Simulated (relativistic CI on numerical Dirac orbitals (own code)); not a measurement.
## What each ingredient does to the levels of Mt LXXXIII

Base calculation: Dirac-Coulomb-Breit CI, separate exchange-only KLI orbitals for each configuration, model QED (radiative potential, 1s self-energy scaled to tabulated hydrogen-like ionisation energies), unscaled Slater integrals.

Configurations in the expansion (outside the closed core [Ne]): 3s²3p⁶3d⁹, 3s²3p⁵3d¹⁰, 3s3p⁶3d¹⁰, 3s²3p⁶3d⁸4s, 3s²3p⁶3d⁸4p, 3s²3p⁶3d⁸4d, 3s²3p⁴3d¹⁰4s, 3s²3p⁵3d⁹4s, 3s²3p⁶3d⁸4f, 3s²3p⁶3d⁷4s², 3s²3p⁴3d¹⁰4p, 3s²3p⁵3d⁹4p, 3s²3p⁴3d¹⁰4d, 3s²3p⁶3d⁷4s4p, 3s3p⁵3d¹⁰4s, 3s²3p⁶3d⁷4s4d. Levels of other configurations are missing.

Variants: (1) P86 correlation estimate; (2) configuration mixing switched off; (3) Breit term removed. Shifts of the energy above 3s²3p⁶3d⁹ ²D5/2, in eV, for the lowest level and the first level of each name with at least 55 % of one term (blank where a level changes its place among those of its configuration and J or its character, or is not in the variant):

```csv
Level,Base,Δ(1),Δ(2),Δ(3)
3s²3p⁶3d⁹ ²D5/2,0.00,0.00,0.00,0.00
3s²3p⁶3d⁹ ²D3/2,420.20,0.00,-0.19,+6.32
3s²3p⁵3d¹⁰ ²P°3/2,1072.85,+0.39,+0.93,+9.05
3s²3p⁵3d¹⁰ ²P°1/2,3417.46,+0.39,+1.65,+32.69
3s²3p⁶3d⁸4s ⁴F9/2,3841.21,+1.52,-0.18,+3.57
3s²3p⁶3d⁸4s ²F7/2,3847.05,+1.52,-0.07,+3.06
3s3p⁶3d¹⁰ ²S1/2,3874.87,+0.63,+0.63,+12.06
3s²3p⁶3d⁸4p ²P°1/2,4088.13,+1.58,+1.41,-9.09
3s²3p⁶3d⁸4s ⁴F7/2,4261.71,+1.52,-0.35,+9.18
3s²3p⁶3d⁸4s ⁴F5/2,4263.61,+1.52,-0.22,+8.62
3s²3p⁶3d⁸4s ²G9/2,4283.78,+1.52,-0.27,+12.00
3s²3p⁶3d⁸4s ²G7/2,4285.70,+1.52,-0.11,+11.30
3s²3p⁶3d⁸4s ²P1/2,4292.36,+1.52,+0.21,+5.41
3s²3p⁶3d⁸4p ²H°9/2,4475.72,+1.58,-0.82,+6.20
```

At this charge energies of transitions that change n are usually good to better than 1 %, and those within a shell (Δn = 0) to a few per cent.

Ionisation energy from the two ground configurations alone: base 11659.1 eV; P86 correlation estimate 11661.5 eV; Breit term removed 11673.6 eV. The NIST ASD value (theoretical) is 11660 eV.

LS names give the leading component of a level, which can be under half, so a name can repeat, a term be missing and a line seem to break the LS rules.

Timing: 4 timed runs behind this took 0.87 to 1.2 s of wall time each, on one thread (processor not recorded).
